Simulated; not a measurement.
Calculated with an electronic-structure code (gas phase, PBE0-D4/def2-TZVP geometries, no zero-point term in ΔE). CCSD(T)/CBS is the MP2 limit (def2-TZVPP, def2-QZVPP) plus CCSD(T) − MP2 in def2-TZVPP, frozen cores. DFT in def2-TZVPP. B3LYP here is the variant with VWN-RPA as its local correlation; programs differ in this. Each species was taken in one conformer, which may not be the lowest.

Consider the formal exchange of groups at the Si–F bond: `C[Si](F)(F)[SiH3]` + `N=C(O)S` → `C[Si](F)([SiH3])S` + `N=C(O)F`.

```csv
level,ΔE (kJ/mol),difference from CCSD(T)/CBS
PBE-D4,76.3,-16.3
B3LYP-D4,87.0,-5.6
ωB97X-V,80.2,-12.4
B2PLYP,91.9,-0.7
PBE0,76.4,-16.2
HF/def2-TZVPP,85.0,-7.6
CCSD/def2-TZVPP,87.8,-4.8
SCS-MP2/def2-QZVPP,96.8,4.2
HF/CBS(def2),88.4,-4.2
MP2/CBS(def2),96.7,4.1
CCSD(T)/CBS,92.6,0
```

Largest T1 diagnostic among the species: 0.014.

The D4 term adds −3.2 kJ/mol with B3LYP and −2.1 kJ/mol with PBE0; it sums over pairs of atoms, weighted by their polarisabilities, and B3LYP, whose exchange is more repulsive, gets the larger term.

CCSD(T)/CBS has its own doubt, a few kJ/mol and more with outer-core shells, so smaller differences from it don't rank the levels.

Wall-clock times of runs on species here (6 to 12 atoms): PBE-D4/def2-TZVPP single point (4 runs), 1.2 to 2.8 s each; CCSD(T)/def2-TZVPP single point (4 runs), 21 s to 3.6 min each. They ran on 2 to 4 threads of various AMD EPYC and Arm Neoverse processors. The hosts were shared with other jobs. The program was a development build.
